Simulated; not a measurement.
Values are calculated unless marked as measured or tabulated.
All-electron atom: the mendelevium ion Md3+ in [Rn] 5f12.

Code: a radial shooting solver on a logarithmic mesh with Libxc functionals. Model: scalar-relativistic Kohn-Sham, r2SCAN, spin-unpolarised, spherical densities, finite nucleus; meta-GGA in the generalised Kohn-Sham scheme; Fermi nuclear charge, rms radius 5.89 fm (estimated from 0.836 A^(1/3) + 0.57 fm).

Energy parts (eV):
part                       energy
total                  -969024.01
kinetic                1190724.80
electron-nucleus      -2497498.77
Hartree                 352988.98
exchange-correlation    -15239.02

Orbitals (lengths in bohr, moments of r in powers of bohr; <r^-3> diverges for s and p1/2):
orbital  occ.  eigenvalue (eV)      <r^2>  <r^-3>       <r^4>   <1/r>
1s          2        -146395.4  0.0001988       -   1.171e-07   146.7
2s          2        -28470.15   0.002930       -  0.00001525   34.68
2p          6        -22778.60   0.002775   71500  0.00001548   27.27
3s          2        -7434.644    0.01881       -   0.0005355   12.66
3p          6        -5883.422    0.02104   18040   0.0006938   10.61
3d         10        -4724.537    0.01771    1816   0.0005453   9.710
4s          2        -2023.188    0.08509       -     0.01032   5.542
4p          6        -1517.253     0.1021    4985     0.01511   4.747
4d         10        -1073.340     0.1104   466.3     0.01857   4.276
4f         14        -628.0203     0.1041   107.6     0.01870   3.932
5s          2        -490.6709     0.3477       -      0.1685   2.556
5p          6        -328.9133     0.4491    1280      0.2864   2.170
5d         10        -175.7425     0.6026   101.7      0.5454   1.829
6s          2         -93.0056      1.663       -       3.966   1.091
6p          6         -54.6853      2.598   201.5       9.958  0.8475
5f         12         -35.8543      1.280   13.01       3.294   1.288

The highest occupied level is 5f at -35.854 eV. Summed over all electrons, <r^2> = 47.40 bohr^2, which gives a Langevin (diamagnetic) susceptibility term of -37.5 x 10^-6 cm^3/mol. The electron density at the nucleus is 1.495e+07 e/bohr^3 (large components only). The density falls to 0.001 e/bohr^3 at r = 3.25 bohr.

The calculation behind this took 0.16 s (wall time) on one thread (processor not recorded).
